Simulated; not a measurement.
Starting geometry of a relaxation: C2H9NSi (intended: SMILES C[SiH2]CN), torsions set: C1-Si2-C3-N4 = 60 deg, H5-C1-Si2-C3 = 0 deg, Si2-C3-N4-H12 = -60 deg.

```xyz
13

C      0.3835     1.3514    -1.0925
Si    -0.4468    -0.3130    -0.9273
C      0.0257    -1.1076     0.7003
N     -0.3915    -0.2608     1.8111
H      0.9987     1.5483    -0.1906
H      1.0338     1.3510    -1.9911
H     -0.3869     2.1427    -1.1957
H     -0.0109    -1.1803    -2.0315
H     -1.9060    -0.1431    -0.9871
H      1.1253    -1.2693     0.7285
H     -0.4862    -2.0910     0.7688
H      0.0887     0.6635     1.7155
H     -0.0275    -0.6916     2.6916
```
Charge 0, spin multiplicity 1.

Problem. Does this structure survive relaxation with PBE0/def2-TZVP, restricted, and what comes out?

Solution. After 20 energy evaluations the energy has fallen by 4.51 kcal/mol and the intended bonds are there. The end point (C1): minimum. The set torsions now read 54, 59, -65°.

Final geometry:
```xyz
13

C      0.4039     1.3603    -1.1172
Si    -0.3196    -0.3612    -0.9564
C      0.0059    -1.0874     0.7542
N     -0.4685    -0.1864     1.8008
H      1.4828     1.3561    -0.9424
H      0.2291     1.7587    -2.1192
H     -0.0589     2.0476    -0.4045
H      0.2998    -1.2628    -1.9713
H     -1.7854    -0.3126    -1.2107
H      1.0674    -1.3725     0.8387
H     -0.5638    -2.0213     0.8122
H      0.0571     0.6782     1.7970
H     -0.3499    -0.5967     2.7187
```

Bonds are judged by distance (1.2 times the sum of covalent radii, 1.32 for bridging hydrogen, 1.5 where pieces are held stiffly; atoms across a flat four-ring of two O, N, S or halogen bridges, and doubly bridged s-block atoms, are not joined).
